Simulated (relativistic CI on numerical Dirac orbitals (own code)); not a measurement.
**Slater and spin-orbit integrals, No¹⁰⁰⁺**

Computed by Dirac-Coulomb-Breit CI, separate exchange-only KLI orbitals for each configuration, a model potential for QED, unscaled Slater integrals (own radial code, finite nucleus).

Slater integrals F^k, G^k are unscaled and averaged over j, outside the closed core (none); ζ comes from projecting the Hamiltonian with its Breit term on Σ l·s of the shell.

- 1s 2s: G^0(1s,2s) = 969910 cm⁻¹; <r>(1s) = 0.01151, <r^2>(1s) = 0.0001892, <r>(2s) = 0.04572, <r^2>(2s) = 0.002544 (bohr units).
- 1s 2p: G^1(1s,2p) = 1.0126e+06, ζ(2p) = 3.9436e+07 cm⁻¹; <r>(1s) = 0.01151, <r^2>(1s) = 0.0001891, <r>(2p) = 0.04306, <r^2>(2p) = 0.00231 (bohr units).
- 1s 3s: G^0(1s,3s) = 245440 cm⁻¹; <r>(1s) = 0.01151, <r^2>(1s) = 0.0001889, <r>(3s) = 0.11, <r^2>(3s) = 0.01401 (bohr units).

Averages of the first 10 configurations, taken without configuration mixing, which lowers the lowest level and can move excited configurations by several eV; other configurations of the list can lie among them:

```csv
Configuration,Parity,States,Average energy above the lowest level (eV)
1s2,even,1,2
1s 2s,even,4,122667
1s 2p,odd,12,127646
1s 3s,even,4,147667
1s 3p,odd,12,149147
1s 3d,even,20,150188
1s 4s,even,4,156066
1s 4p,odd,12,156679
1s 4d,even,20,157115
1s 4f,odd,28,157261
```

Cost: a run of the calculation behind this took 1.5 s of wall time on one thread (processor not recorded).
